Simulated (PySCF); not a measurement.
NMR parameters of (Me2Al-mu-Ph)2

(Me2Al-mu-Ph)2, C16H22Al2.

Cartesian coordinates in Å; atom numbers follow the order of the lines, from 1:
```xyz
40

Al    0.5773    1.0632   -0.5842
C     1.9474    0.8099   -1.9710
C    -0.0096    2.8449    0.0056
C    -1.1730   -0.0202   -1.1990
C    -2.3648    0.7386   -1.1567
C    -3.3105    0.6859   -2.1774
C    -3.0898   -0.1353   -3.2823
C    -1.9258   -0.9002   -3.3626
C    -0.9879   -0.8397   -2.3362
Al   -0.6642   -0.9518    0.6658
C    -1.9869   -0.3657    1.9974
C    -0.2996   -2.8474    0.2961
C     1.2057   -0.0206    1.1599
C     2.3428   -0.8378    0.9643
C     3.3758   -0.9000    1.8946
C     3.3027   -0.1388    3.0616
C     2.1986    0.6807    3.2923
C     1.1712    0.7352    2.3538
H     2.9013    1.2735   -1.6677
H     2.1569   -0.2490   -2.1945
H     1.6351    1.2854   -2.9163
H    -0.4244    3.4207   -0.8391
H    -0.7856    2.8131    0.7886
H     0.8378    3.4227    0.4119
H    -2.5556    1.3875   -0.2977
H    -4.2216    1.2855   -2.1121
H    -3.8295   -0.1804   -4.0860
H    -1.7516   -1.5450   -4.2273
H    -0.0831   -1.4486   -2.4184
H    -1.7366   -0.7575    2.9979
H    -2.9929   -0.7395    1.7418
H    -2.0610    0.7309    2.0873
H     0.0282   -3.3689    1.2113
H    -1.2079   -3.3569   -0.0676
H     0.4848   -3.0007   -0.4633
H     2.4197   -1.4432    0.0567
H     4.2403   -1.5429    1.7123
H     4.1115   -0.1854    3.7955
H     2.1390    1.2778    4.2054
H     0.3134    1.3832    2.5523
```

GIAO calculations in PySCF on the PBE0-D3(BJ)/def2-SVP structure: isolated species, non-relativistic, equivalent atoms averaged; basis pcSseg-1 (pcSseg-2 on Al).

Q: Give the isotropic shieldings (ppm) with PBE0.

A: 
```csv
atoms,environment,PBE0
Al1/Al10,aluminium bonded to 4 C,410.8
C5/C9/C14/C18,"carbon bonded to 2 C, H",22.9
C7/C16,"carbon bonded to 2 C, H",43.6
C4/C13,"carbon bonded to 2 C, 2 Al",46.9
C6/C8/C15/C17,"carbon bonded to 2 C, H",52.1
C2/C3/C11/C12,"carbon bonded to Al, 3 H",189.8
H25/H29/H36/H40,hydrogen on a carbon bonded to 2 C,22.76
H27/H38,hydrogen on a carbon bonded to 2 C,23.60
H26/H28/H37/H39,hydrogen on a carbon bonded to 2 C,23.71
H19/H20/H21/H22/H23/H24/H30/H31/H32/H33/H34/H35,hydrogen on a carbon bonded to Al,31.84
HOMO–LUMO gap (eV),–,5.83
```

Q: And the chemical shifts, against references computed in the same way?

A: 
```csv
atoms,"nucleus, reference",PBE0
Al1/Al10,"²⁷Al, [Al(H2O)6]3+",165.4
C5/C9/C14/C18,"¹³C, TMS",161.5
C7/C16,"¹³C, TMS",140.8
C4/C13,"¹³C, TMS",137.5
C6/C8/C15/C17,"¹³C, TMS",132.3
C2/C3/C11/C12,"¹³C, TMS",-5.4
H25/H29/H36/H40,"¹H, TMS",8.50
H27/H38,"¹H, TMS",7.66
H26/H28/H37/H39,"¹H, TMS",7.56
H19/H20/H21/H22/H23/H24/H30/H31/H32/H33/H34/H35,"¹H, TMS",-0.58
```

The PBE0/pcSseg-1 Al:pcSseg-2 NMR shielding run behind this (40 atoms in its input) took 3 min (wall time) on 2 threads of Intel Xeon 6975P-C, with a peak memory of 4.8 GiB. The host was shared with other jobs.
